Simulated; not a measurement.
Results of a calculation; reference values are marked as such.
Correlation energies from several functionals, in hartree. Species: As4+ [Ar] 3d10 4s1; Au [Xe] 4f14 5d10 6s1; Rg [Rn] 5f14 6d10 7s1; Ne [Ne]. Code: a radial shooting solver on a logarithmic mesh with Libxc functionals. Model: non-relativistic Kohn-Sham, exchange-only LDA, spin-polarised, spherical densities, point nucleus. Every spin shell is full or empty, so the densities are truly spherical. Functionals are evaluated on that one density, not self-consistently.

\begin{tabular}{lrrrr}
functional & As4+ & Au & Rg & Ne \\ \hline
PW92 & -2.7553 & -8.2009 & -12.082 & -0.73854 \\
VWN5 & -2.7686 & -8.2346 & -12.129 & -0.74209 \\
PZ & -2.7512 & -8.2070 & -12.099 & -0.73593 \\
PBEsol & -1.6520 & -5.4058 & -8.1585 & -0.40698 \\
LYP & -1.4511 & -4.2821 & -6.1961 & -0.38242 \\
P86 & -1.6386 & -5.4250 & -8.2068 & -0.38368 \\
PW91 & -1.5737 & -5.1786 & -7.8438 & -0.37681 \\
AM05 & -2.5453 & -7.7257 & -11.465 & -0.66351 \\
OP (B88) & -1.4088 & -4.1959 & -6.1156 & -0.37635 \\
TPSS & -1.4456 & -4.8253 & -7.3376 & -0.34881 \\
r2SCAN & -1.4563 & -4.8872 & -7.3993 & -0.34572 \\
B95 & -1.7578 & -5.9777 & -9.1853 & -0.38630 \\
Tao-Mo & -1.3807 & -4.7199 & -7.2164 & -0.30963 \\
\end{tabular}

Time and hardware: 4 timed runs behind this took 0.13 to 0.51 s of wall time each, on one thread (processor not recorded).
